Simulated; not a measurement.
Ligand exchange: CBr3F + KH → CHBr2F + KBr

Species: CBr3F (tribromofluoromethane) `FC(Br)(Br)Br`, singlet; KH, singlet; CHBr2F (dibromofluoromethane) `FC(Br)Br`, singlet; KBr, singlet. The partners trade Br for H: C–Br and K–H bonds give way to C–H and K–Br.

Shapes, held fixed at every level: PBE0-D4/def2-TZVP. Programs: an electronic-structure code. The zero-point and thermal change to 298 K, harmonic and unscaled (PBE0-D4/def2-TZVP), is +21.7 kJ/mol.

| level | kind | ΔH(298 K) (kJ/mol) | less CCSD(T)/def2-TZVPP |
| --- | --- | --- | --- |
| HF/def2-TZVPP | Hartree–Fock | -413.6 | -55.3 |
| BHLYP-D4/def2-TZVPP | global hybrid | -373.8 | -15.5 |
| PBE0-D4/def2-TZVPP | global hybrid | -353.3 | +5.0 |
| wB97M-V/def2-TZVPP | range-separated hybrid | -352.8 | +5.5 |
| MP2/def2-TZVPP | perturbation theory | -361.4 | -3.1 |
| CCSD/def2-SVP | coupled cluster or CI | -372.3 | -14.0 |
| CCSD/def2-TZVPP | coupled cluster or CI | -368.2 | -9.9 |
| CCSD(T)/def2-TZVPP | coupled cluster or CI | -358.3 | 0.0 |

The highest level, CCSD(T)/def2-TZVPP, gives ΔH(298 K) = -358.3 kJ/mol; the levels span -413.6 to -352.8. The column of differences is taken from that level and isn't an error. No measured value is set beside it here. Relativity is left out for Br. Outer-core shells of Br, K are correlated, in sets that cover them unevenly.

Run times: 24 timed runs behind this (inputs of 2 to 5 atoms) took 0.56 s to 3.2 min of wall time each (median 3.6 s), on 2 to 4 threads of various AMD EPYC and Arm Neoverse processors (where recorded). Some hosts were shared, so the times are rough. The program was a development build.
